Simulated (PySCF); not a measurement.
**A series of derivatives of CC(F)[SiH2]C=O**

Parent skeleton `[CH3:1][CH:2]([F:3])[SiH2:4][CH:5]=[O:6]`; one hydrogen on atom 4 is replaced by X. Hydrogens on one atom are averaged.

One averaged value for each set of equivalent atoms, a single conformation, no relativistic terms, isolated molecule. Geometry: GFN2-xTB; PBE0/pcSseg-1 with gauge-including orbitals; PySCF.

Referencing at the same level of theory: TMS for $^{13}$C (σref 186.93) and $^{29}$Si (σref 349.16) and $^{1}$H (σref 31.72); $^{19}$F (σref 170.95) vs CFCl3; $^{17}$O (σref 336.08) against H2O.

Order these by the shift of H(C1), most shielded first.
A. X = OCHO
B. X = CHF2
C. X = CH2F

Results:

A (1.50 ppm), C (1.64 ppm), B (1.78 ppm).

Unscaled 19F shifts against computed CFCl3 carry errors that often reach 10 to 50 ppm. Unscaled 17O shifts of doubly bonded oxygen tend to come out too high, by tens of ppm or more. Experimental scales use liquid or dissolved standards, which lie at an offset from isolated H2O (liquid H2O: subtract about 36 ppm).

Cost: 4 timed runs behind this (PBE0/pcSseg-1 NMR shielding; inputs of 16 to 22 atoms) took 51 to 76 s of wall time each, on one thread of Arm Neoverse N1. The hosts were shared with other jobs, which can slow a run.
